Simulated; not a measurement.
Gas-phase electronic energies from the program, PBE0-D4/def2-TZVP geometries. CBS: MP2 limit from def2 TZ/QZ plus the TZ coupled-cluster correction, frozen cores. This one scheme is used for every species. Functionals use def2-TZVPP. For Ti outer-core shells are correlated without core-valence functions, which leaves a few kJ/mol of doubt a bond. Scalar relativity is left out up to krypton. One conformer a species, not always the lowest.

Reaction (substitution at a C–O bond): `C[O][Ti]([SH])([Cl])[Cl]` + `CNN` → `CN(C)N` + `[OH][Ti]([SH])([Cl])[Cl]`

```
         level  ΔE (kJ/mol)
       ωB97X-V        -19.1
           PBE        -16.5
        r2SCAN        -20.2
MP2/def2-TZVPP        -19.0
```

What does CCSD(T)/CBS give? (Best estimate.)

The calculation gave: -19.6 kJ/mol. The listed levels differ from it by 0.5, 3.1, -0.6, 0.6 kJ/mol.

Largest T1 diagnostic among the species: 0.026, so the coupled-cluster value is less sure than usual.

In def2-TZVPP, CCSD(T) changes the Hartree–Fock value by −9.3 kJ/mol (the triples alone add +0.4 kJ/mol) and MP2 changes it by −10.5 kJ/mol.

CCSD(T)/CBS has its own doubt, a few kJ/mol and more with outer-core shells, so smaller differences from it don't rank the levels.

Wall times of runs on species here: PBE0-D4/def2-TZVP vibrational analysis (2 runs), 61 s to 2.1 min each. They ran on 2 to 4 threads of Arm Neoverse V2 (where recorded). Some shared hosts; development build.
